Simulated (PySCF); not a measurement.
H$_{5}$AlAsF (SMILES [AsH3].[F][AlH2]), singlet, at a GFN2-xTB geometry (such geometries of metal compounds can be far from the true shape).

PySCF was given this input:
```python
from pyscf import gto, scf, mcscf
import numpy

mol = gto.Mole()
mol.atom = '''
    Al   -0.63461680    0.35305408    1.39227865
    H     0.32736842   -0.61288172    2.13453058
    H    -2.13096013    0.01255568    1.26450329
    F    -0.14279353    1.92450181    1.27803235
    As    0.26044589   -0.55073326   -0.89851403
    H     1.66900819   -0.33905118   -0.45636526
    H     0.71074516   -0.79555618   -2.31572749
    H     0.36428399   -2.00108840   -0.57789160
'''
mol.basis = '6-31g'
mol.verbose = 3
mol.build()

mf = scf.RHF(mol)
mf.kernel()
mc = mcscf.CASSCF(mf, 5, 4)
mc.fix_spin_(ss=0.0)
mc.kernel()
occ = numpy.linalg.eigvalsh(mc.fcisolver.make_rdm1(mc.ci, mc.ncas, mc.nelecas))[::-1]
ss = mc.fcisolver.spin_square(mc.ci, mc.ncas, mc.nelecas)[0]
print('natural occupations', occ.round(4), ' <S^2>', round(ss, 4))
```

Question: Estimate the SCF-reference HOMO energy that CASSCF(4,5)/6-31G in PySCF returns for this input.

Answer: -11.39 eV

Question: What is the computed total energy (CASSCF(4,5)/6-31G)?

Answer: -2578.0930 Eh

Question: Predict the number of basis functions from CASSCF(4,5)/6-31G.

Answer: 59

Question: What is the computed SCF-reference Mulliken (on the basis functions themselves) charges in atom order (CASSCF(4,5)/6-31G)?

Answer: Al1 1.22, H2 -0.31, H3 -0.30, F4 -0.68, As5 0.20, H6 -0.04, H7 -0.03, H8 -0.05
